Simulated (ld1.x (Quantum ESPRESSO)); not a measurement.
Scattering properties, PAW potential for americium (Am)

Am, PAW, made with ld1.x (Quantum ESPRESSO) 7.5 (PBE, fully relativistic). Core [Xe] 4f14 5d10 5f6, reference 6s2 6p6 6d1 7s2 7p0. Waves: 6s (bound): rcut 1.85, rcutus 2.50 bohr; 7s (bound): rcut 1.85, rcutus 2.50 bohr; 6p (bound): rcut 2.80, rcutus 3.10 bohr; 7p (bound, empty): rcut 2.80, rcutus 3.10 bohr; 6d (bound): rcut 2.50, rcutus 2.65 bohr; 6d channel at 0.6 Ry: rcut 2.50, rcutus 2.65 bohr. Local part: all-electron potential smoothed inside 2.85 bohr (lloc = -2). Core correction: Bessel-smoothed model core, default radius (core density twice the valence density). Augmentation charge: BESSEL, radius 2.05 bohr.

Open shells are filled in proportion to 2j + 1 (rel_dist='average').

The phase is arctan(r·u′/u) with u = r·R(r), unwrapped; energies in Ry, scanned from -6 to 5 Ry. A pole is an energy at which the radial function vanishes at the test radius. The pseudo phase is shifted by a multiple of π to meet the all-electron one at the reference energy, and phase errors are pseudo minus all-electron; the curves can meet again beyond the range given. Levels narrower than the energy grid can be missing from the lists of poles.

```
channel  radius (bohr)  reference energy (Ry)  poles, all-electron  poles, pseudo  unbroken range about the reference energy with phases within 0.05 rad  phase error 1 Ry above the reference energy (rad)
      s           3.37                  -0.33          -3.94, 1.25    -3.94, 1.25                                                              below 3.6                                             -0.000
   p1/2           3.37                  -0.12          -2.44, 2.13    -2.44, 2.25                                                              below 3.6                                             +0.009
   p3/2           3.37                  -0.07          -1.56, 2.90    -1.56, 2.68                                                              below 3.6                                             -0.021
   d3/2           3.37                  -0.18           0.37, 4.78     0.37, 4.91                                                        the whole range                                             -0.000
   d5/2           3.37                  -0.14           0.49, 4.99     0.49, 4.94                                                        the whole range                                             -0.000
```

The ghost test of this file was not conclusive.

Phases in the p3/2 channel:

```csv
E (Ry),all-electron,pseudo
-6.00,1.443,1.443
-5.74,1.440,1.440
-5.48,1.436,1.436
-5.22,1.432,1.432
-4.96,1.428,1.428
-4.70,1.423,1.423
-4.44,1.418,1.418
-4.18,1.413,1.412
-3.92,1.406,1.406
-3.66,1.398,1.398
-3.40,1.389,1.389
-3.14,1.378,1.378
-2.88,1.364,1.364
-2.62,1.345,1.345
-2.36,1.316,1.315
-2.10,1.254,1.254
-1.84,0.932,0.931
-1.58,-1.550,-1.550
-1.32,-1.716,-1.717
-1.06,-1.777,-1.777
-0.80,-1.825,-1.825
-0.54,-1.878,-1.878
-0.28,-1.948,-1.948
-0.02,-2.056,-2.056
0.24,-2.250,-2.251
0.50,-2.667,-2.673
0.76,-3.443,-3.463
1.02,-4.051,-4.070
1.28,-4.329,-4.345
1.54,-4.469,-4.484
1.80,-4.552,-4.567
2.06,-4.607,-4.623
2.32,-4.648,-4.666
2.58,-4.680,-4.701
2.84,-4.707,-4.732
3.10,-4.731,-4.762
3.36,-4.753,-4.793
3.62,-4.776,-4.829
3.88,-4.799,-4.876
4.14,-4.825,-4.944
4.40,-4.855,-5.064
4.66,-4.894,-5.348
4.92,-4.949,-6.246
```

Timing: the run behind this took 9.3 s of wall time on one thread (processor not recorded).
